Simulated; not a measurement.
Program: an electronic-structure code.

Input:

```yaml
crystal:
  periodic: [false, false, false]
  atoms:
    - { symbol: Si, position_ang: [-1.3031, -0.4029, -0.2927] }
    - { symbol: O, position_ang: [-0.8061, -1.939, 1.0029] }
    - { symbol: H, position_ang: [-1.342, -1.4976, -1.2405] }
    - { symbol: H, position_ang: [-2.1127, 0.1649, 0.7776] }
    - { symbol: "N", position_ang: [-1.3366, 0.9348, -1.3782] }
    - { symbol: H, position_ang: [0.2831, -1.2938, 0.8748] }
    - { symbol: O, position_ang: [0.6723, -0.2268, 0.291] }
    - { symbol: Si, position_ang: [2.0108, 0.6541, 0.3272] }
    - { symbol: H, position_ang: [-1.0715, -1.8662, 1.9192] }
    - { symbol: H, position_ang: [-1.3176, 1.8847, -1.0429] }
    - { symbol: H, position_ang: [-0.8752, 0.8817, -2.2701] }
    - { symbol: H, position_ang: [2.0056, 1.6006, -0.7903] }
    - { symbol: H, position_ang: [2.0565, 1.3832, 1.6004] }
    - { symbol: H, position_ang: [-1.1531, -0.3029, -0.2927] }
magnetization:
  spin_polarized: true
basis:
  gaussian: { orbitals: STO-3G }
hamiltonian:
  xc: r2scan
  dispersion: d4
md:
  timestep: 0.5
  n_steps: 25
  ensemble: nve
  temperature: 300.0
  initial_velocities: maxwell_boltzmann
  seed: 681404
```

Command:

```bash
$ dft run input.yaml --threads 1 --pin off --max-ram 2048MiB --backend cpu --events-out ev --progress --plain --runs-dir out
```

Task: Is this a sound run?

Result: The last atom was typed 0.18 Å from the first. The program accepted the input, but its numbers aren't properties of this system. The run was cut off at its time limit.

```
md step     0: t =     0.00 fs  T =   300.0 K  F+E_penalty+E_count = -20763.81393487 eV  E_kin = 0.465336 eV  conserved = -20763.34859887 eV  (80 SCF iters)
md step     1: t =     0.50 fs  T = 4037593.8 K  F+E_penalty+E_count = -21215.94047399 eV  E_kin = 6262.792430 eV  conserved = -14953.14804293 eV  (139 SCF iters)
[... lines left out ...]
Error: SIGTERM received: run cancelled behind 114 evaluations of the mean field
```

The r2SCAN-D4/STO-3G dynamics run behind this (14 atoms in its input) was stopped at its time limit after 90 s of wall time on one thread of Arm Neoverse V2, with a peak memory of 0.19 GiB. The host was shared with other jobs. The program was a development build.
